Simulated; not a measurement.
Task: The mean radii <r> (bohr) of the occupied orbitals of an atom or ion are listed with their occupations. All-electron calculation, scalar-relativistic Kohn-Sham, PBEsol, spin-polarised, spherical densities, finite nucleus; Fermi nuclear charge, rms radius of each element as measured or else 0.836 A^(1/3) + 0.57 fm. Program: a radial shooting solver on a logarithmic mesh with Libxc functionals.

orbital  occ.      <r>
1s          2  0.01481
2s          2  0.06224
2p          6  0.05720
3s          2   0.1605
3p          6   0.1635
3d         10   0.1484
4s          2   0.3503
4p          6   0.3752
4d         10   0.3915
4f         14   0.3972
5s          2   0.7499
5p          6   0.8475
5d         10    1.034
6s          2    1.760
6p          6    2.233

Name the element and its charge. Open shells, if any, are filled with parallel spins first.

Result: Z = 87, francium, charge +1: Fr+ in [Rn]. The 1s radius gives Z: for a bare nucleus <r> = (2 gamma + 1)/(2Z) with gamma = sqrt(1 - (Z/c)^2), 0.01463 bohr for Z = 87, and screening makes it slightly larger (0.01481 here). The occupations add up to 86, and the charge is Z minus that.

The run behind this took 0.31 s of wall time on one thread (processor not recorded).
